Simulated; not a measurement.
H3AlGeO, SMILES `[OH][Ge][AlH2]` (charge 0, multiplicity 3).

Z-matrix (Å, degrees):
```
Ge
O 1 1.8053
H 2 0.9635 1 115.42
Al 1 2.4764 2 112.43 3 149.50
H 4 1.5754 1 112.79 2 176.96
H 4 1.5766 5 127.63 1 176.34
```
Charge 0, spin multiplicity 3.

Give the natural occupations of the active orbitals, the CASSCF energy and the corrected energy for frozen-core fic-MRCISD+Q@CASSCF(6e,6o)/cc-pVTZ // B3LYP-D3(BJ)/def2-TZVP.


```json
{
 "natural_occupations": "1.98, 1.98, 1.00, 1.00, 0.02, 0.02",
 "CASSCF energy": "-2394.0002 Ha",
 "corrected_energy": "-2394.4580 Ha",
 "weight_of_the_reference": "0.887"
}
```
